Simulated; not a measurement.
```yaml
crystal:
  periodic: [false, false, false]
  atoms:
    - {symbol: Ru, position_ang: [-0.163375, 0.137986, -0.512329]}
    - {symbol: C, position_ang: [0.933993, 0.692703, 1.438026]}
    - {symbol: C, position_ang: [2.268076, 1.370097, 1.543380]}
    - {symbol: C, position_ang: [-0.349159, 1.325160, 1.447742]}
    - {symbol: C, position_ang: [-1.368246, 0.297477, 1.429564]}
    - {symbol: C, position_ang: [-0.710506, -0.968981, 1.421478]}
    - {symbol: C, position_ang: [0.705010, -0.740206, 1.402838]}
    - {symbol: H, position_ang: [3.051846, 0.814522, 0.993464]}
    - {symbol: H, position_ang: [2.584762, 1.430116, 2.606216]}
    - {symbol: H, position_ang: [2.230651, 2.401276, 1.143428]}
    - {symbol: H, position_ang: [-0.527115, 2.407087, 1.481637]}
    - {symbol: H, position_ang: [-2.452370, 0.460978, 1.441926]}
    - {symbol: H, position_ang: [-1.205977, -1.946483, 1.387470]}
    - {symbol: H, position_ang: [1.485185, -1.511105, 1.417600]}
    - {symbol: C, position_ang: [1.274211, 0.262576, -1.676793]}
    - {symbol: O, position_ang: [2.203878, 0.346551, -2.375356]}
    - {symbol: C, position_ang: [-1.221234, 1.152323, -1.648338]}
    - {symbol: O, position_ang: [-1.897723, 1.816949, -2.326792]}
    - {symbol: C, position_ang: [-0.719661, -1.596872, -1.508824]}
    - {symbol: C, position_ang: [-1.726031, -1.823524, -2.373051]}
    - {symbol: H, position_ang: [-0.081489, -2.459897, -1.228136]}
    - {symbol: H, position_ang: [-2.400959, -1.030256, -2.735106]}
    - {symbol: H, position_ang: [-1.913787, -2.838467, -2.770023]}
basis:
  gaussian: {orbitals: def2-TZVP}
total_charge: 1
magnetization: {spin_polarized: true, initial_magnetization: 1}
hamiltonian: {xc: pbe0, dispersion: d4}
scf: {omitted_lower_state_checks: [starts]}
output: {orbitals: {seedname: orbitals}}
```

```sh
$ dft run in.yaml --threads 4 --pin off --events-out ev --progress --plain --max-ram 6963MiB
```

(1) Does this run fit into the memory that it is given?

Results:

(1) No. It has 472 basis functions, and the program plans for 7.13 GiB where 6.79 GiB are given.

Cost: the PBE0-D4/def2-TZVP single point behind this (23 atoms in its input) lasted 13 s of wall time on 4 threads of Arm Neoverse V2. The host was shared, so the time is rough. The program was a development build.
